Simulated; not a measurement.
The dysprosium ion Dy+, configuration [Xe] 4f10 5d1 (not the ground configuration). Calculated with a radial shooting solver on a logarithmic mesh with Libxc functionals: Dirac Kohn-Sham, LDA (Slater exchange, VWN5 correlation), spin-unpolarised, spherical densities, finite nucleus; open shells are shared between the two j in proportion to 2j + 1; Fermi nuclear charge, rms radius 5.2218 fm.

Unscreened Slater integrals over Kohn-Sham orbitals (eV). Large and small components are both included. Empty in this configuration: 6s1/2.

integral,value
"F0(5d5/2,5d5/2)",8.3523
"F2(5d5/2,5d5/2)",4.0783
"F4(5d5/2,5d5/2)",2.5999
"F0(5d5/2,5d3/2)",8.4865
"F2(5d5/2,5d3/2)",4.1429
"G2(5d5/2,5d3/2)",4.1407
"G4(5d5/2,5d3/2)",2.6406
"F0(5d5/2,4f7/2)",11.151
"F2(5d5/2,4f7/2)",2.3536
"F4(5d5/2,4f7/2)",1.1140
"G1(5d5/2,4f7/2)",1.3164
"G3(5d5/2,4f7/2)",0.94179
"G5(5d5/2,4f7/2)",0.68821
"F0(5d5/2,4f5/2)",11.176
"F2(5d5/2,4f5/2)",2.3069
"F4(5d5/2,4f5/2)",1.0810
"G1(5d5/2,4f5/2)",1.2388
"G3(5d5/2,4f5/2)",0.89813
"G5(5d5/2,4f5/2)",0.65898
"F0(5d5/2,6s1/2)",7.1393
"G2(5d5/2,6s1/2)",2.7210
"F0(5d3/2,5d3/2)",8.6275
"F2(5d3/2,5d3/2)",4.2156
"F0(5d3/2,4f7/2)",11.487
"F2(5d3/2,4f7/2)",2.5067
"G3(5d3/2,4f7/2)",1.0226
"G5(5d3/2,4f7/2)",0.74650
"F0(5d3/2,4f5/2)",11.515
"F2(5d3/2,4f5/2)",2.4588
"G1(5d3/2,4f5/2)",1.3549
"G3(5d3/2,4f5/2)",0.97774
"F0(5d3/2,6s1/2)",7.2119
"G2(5d3/2,6s1/2)",2.6449
"F0(4f7/2,4f7/2)",29.217
"F2(4f7/2,4f7/2)",13.377
"F4(4f7/2,4f7/2)",8.3018
"F6(4f7/2,4f7/2)",5.9480
"F0(4f7/2,4f5/2)",29.522
"F2(4f7/2,4f5/2)",13.540
"F4(4f7/2,4f5/2)",8.4074
"G2(4f7/2,4f5/2)",13.508
"G4(4f7/2,4f5/2)",8.3885
"G6(4f7/2,4f5/2)",6.0115
"F0(4f7/2,6s1/2)",8.4791
"G3(4f7/2,6s1/2)",0.34092
"F0(4f5/2,4f5/2)",29.834
"F2(4f5/2,4f5/2)",13.710
"F4(4f5/2,4f5/2)",8.5172
"F0(4f5/2,6s1/2)",8.4916
"G3(4f5/2,6s1/2)",0.32492
"F0(6s1/2,6s1/2)",6.5194

Time and hardware: the run behind this took 0.23 s on one thread (processor not recorded).
